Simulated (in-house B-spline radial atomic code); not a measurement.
U⁶⁺. Computed with a B-spline radial atomic code. Model: all-electron spherical atom, spin shells full or empty, radial basis limit, no spin-orbit coupling, Breit or QED, empty-state partial waves extrapolated as (l+1/2)^-4, RPA, G0W0 and static COHSEX of the highest shell as one setting changes (uncorrelated shells keep exact exchange).

Empty levels are discrete states of a finite basis, so the steps are uneven.

Without the two-electron picture change, core correlation of heavy ions comes too large.

Given: element U; charge 6; filled core Xe; hamiltonian one-electron scalar X2C; mean-field start PBE; highest l of empty states 9; nuclear rms radius 5.8571 fm; lowest nl shells left uncorrelated 0; highest mean-field shell 6p; box radius 9.29 bohr.

Shell: 4f 7 7, 5d 5 5, 6s 1 1, 6p 3 3 (electrons up and down).

```csv
highest empty level kept (hartree),RPA correlation energy (hartree),G0W0 level (eV),G0W0 minus most complete (meV),COHSEX level (eV),linearised minus solved G0W0 (meV)
16.33,-2.0102,-92.799,302.5,-95.503,-67.7
32.67,-2.6882,-92.922,179.3,-95.822,-71.2
57.17,-3.5266,-92.994,107.9,-96.029,-73.4
98,-4.21,-93.024,77.4,-96.12,-74.4
163.33,?,?,?,?,?
294,-5.5857,-93.071,30.9,-96.265,-75.8
490,-6.2466,-93.084,18.1,-96.312,-76.2
980,?,?,?,?,?
1960,-7.22,-93.096,5.7,-96.355,-76.6
4083.3,-7.581,-93.1,2,-96.366,-76.7
9800,-7.7812,-93.101,0.6,-96.37,-76.7
32667,-7.9375,-93.102,0,-96.372,-76.7
```

(1) What follows for highest empty level kept = 980?

(2) What follows for highest empty level kept = 163.33?

Results:

(1) RPA correlation energy -6.8728 hartree; G0W0 level -93.092 eV; G0W0 minus most complete 9.5 meV; COHSEX level -96.341 eV; linearised minus solved G0W0 -76.4 meV.

(2) RPA correlation energy -4.8107 hartree; G0W0 level -93.052 eV; G0W0 minus most complete 50 meV; COHSEX level -96.201 eV; linearised minus solved G0W0 -75.2 meV.

Cost: 12 timed runs behind this needed 3.3 to 5.7 s of wall time each (median 4.5 s), on one thread of Arm Neoverse N1. The hosts were shared with other jobs.
